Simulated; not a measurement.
A set of 12 reactions (group exchange), with CCSD(T)/CBS values in kJ/mol:

| reaction | ΔE |
| --- | --- |
| `[CH3][Al]([CH3])[InH2]` + `C=CC(=C)C` → `C=[CH][Al]([CH3])[CH3]` + `C=[C](C)[InH2]` | 48.1 |
| `C[O][Mo](=[NH])(=[NH])[NH2]` + CH₄ → `[CH3][Mo](=[NH])(=[NH])[NH2]` + CH₃OH | 98.9 |
| `F[SiH](F)[SiH](Cl)Cl` + `FC(F)=C(F)Cl` → `F[Si](F)(Cl)[SiH](Cl)Cl` + `FC=C(F)F` | -185.9 |
| `[SiH3][N]([SiH3])[ZnH]` + `ClC1(I)CO1` → `[SiH3][N]([SiH3])[Zn][Cl]` + `IC1CO1` | -197.1 |
| `B[NH][AlH][SiH](F)Cl` + `NCF` → `B[NH][AlH2]` + `N[C@@H](F)[Si@@H](F)Cl` | 15.0 |
| `BN(C=C)CC` + `[SiH3][SiH2]Cl` → `CC[SiH]([SiH3])Cl` + `BNC=C` | -57.7 |
| `C[CH](C)[Ge][OH]` + `CN/C=C/C=O` → `CN/C=C/C(=O)C(C)C` + `[OH][GeH]` | 8.9 |
| `F[CH]1[CH2][GeH2]1` + `N/C(O)=C\F` → `F[C@H]1[CH2][Ge@@H]1[F]` + `C=C(N)O` | -135.5 |
| `BO/C=N\[SiH3]` + `IC1CO1` → `[SiH3][C@H]1O[C@@H]1I` + `BOC=N` | 53.6 |
| `C[SiH](S)[GaH2]` + `[AlH3]` → `C[SiH]([AlH2])[GaH2]` + H₂S | 48.5 |
| `C[SiH2]C(F)(F)Cl` + `CO[SiH2][AlH2]` → `C[SiH2][SiH2][AlH2]` + `COC(F)(F)Cl` | 70.0 |
| `BN(C=C)CC` + `CO[SiH3]` → `B[SiH2]OC` + `C=CNCC` | 181.9 |

Calculated with an electronic-structure code (gas phase, PBE0-D4/def2-TZVP geometries, no zero-point term in ΔE). CCSD(T)/CBS is the MP2 limit (def2-TZVPP, def2-QZVPP) plus CCSD(T) − MP2 in def2-TZVPP, frozen cores. This one scheme is used for every species. Double bonds are as drawn, so ΔE can hold a change between cis and trans. DFT in def2-TZVPP. B3LYP here is the variant with VWN-RPA as its local correlation; programs differ in this. Elements past krypton have def2 core potentials. For Ga, Ge, I, In, Mo outer-core shells are correlated without core-valence functions, which leaves a few kJ/mol of doubt a bond. Scalar relativity is left out up to krypton. Each species was taken in one conformer, which may not be the lowest. Close contacts that the SMILES don't draw, and that count in the energies: Ga···S 2.78 Å in `C[SiH](S)[GaH2]`.

**Question.** Give the mean, mean absolute and largest difference (level minus CCSD(T)/CBS, kJ/mol) for: r2SCAN-D4, ωB97X-V, B2PLYP, r2SCAN, B3LYP, HF/def2-TZVPP, MP2/def2-TZVPP, SCS-MP2/def2-TZVPP, CCSD/def2-TZVPP, CCSD(T)/def2-TZVPP, MP2/def2-QZVPP, SCS-MP2/def2-QZVPP, HF/CBS(def2), CCSD/CBS(def2). (Best estimate.)

**Answer.** Computed: 
```csv
level,mean,mean absolute,largest
r2SCAN-D4,1.6,6.5,17.1
ωB97X-V,-0.3,4.3,-9.5
B2PLYP,1.8,3.7,12.1
r2SCAN,1.6,6.6,16.5
B3LYP,2.3,6.1,11.7
HF/def2-TZVPP,-5.2,9.4,-32.1
MP2/def2-TZVPP,1.4,5.0,10.9
SCS-MP2/def2-TZVPP,1.4,4.8,-8.4
CCSD/def2-TZVPP,-1.6,2.3,-7.3
CCSD(T)/def2-TZVPP,-0.2,3.0,-7.3
MP2/def2-QZVPP,1.4,5.4,-11.4
SCS-MP2/def2-QZVPP,1.2,4.4,11.0
HF/CBS(def2),-5.5,10.0,-35.7
CCSD/CBS(def2),-1.4,2.4,-7.1
```

The largest T1 diagnostic in the set is 0.022, for `[CH3][Mo](=[NH])(=[NH])[NH2]` (customary mark 0.02).

CCSD(T)/CBS is a level of theory with its own doubt, and the functionals carry their triple-zeta basis error, so these figures describe this set and don't rank the functionals.

Wall-clock times of runs on species here (3 to 22 atoms): PBE0-D4/def2-TZVPP single point (46 runs), 0.25 to 8 s each on 2 to 4 threads, plus one NVIDIA H100 GPU for 5 of the runs; r2SCAN-D4/def2-TZVPP single point (46 runs), 0.45 to 9 s each on 2 to 4 threads, plus one NVIDIA H100 GPU for 5 of the runs; CCSD(T)/def2-QZVPP single point (7 runs), 2 to 89 s each on 2 threads, plus one NVIDIA H100 GPU for 3 of the runs; PBE0-D4/def2-TZVP relaxation (46 runs), 0.6 s to 2.5 min each on 2 to 4 threads, plus one NVIDIA H100 GPU for 5 of the runs; CCSD(T)/def2-TZVPP single point (44 runs), 0.3 s to 31 min each on 2 to 4 threads, plus one NVIDIA H100 GPU for 5 of the runs; PBE0-D4/def2-TZVP vibrational analysis (37 runs), 1.7 s to 5.8 min each on 2 to 4 threads. They ran on various AMD EPYC, Arm Neoverse and Intel Xeon processors (where recorded). Some hosts and some GPUs were shared, and the program was a development build.
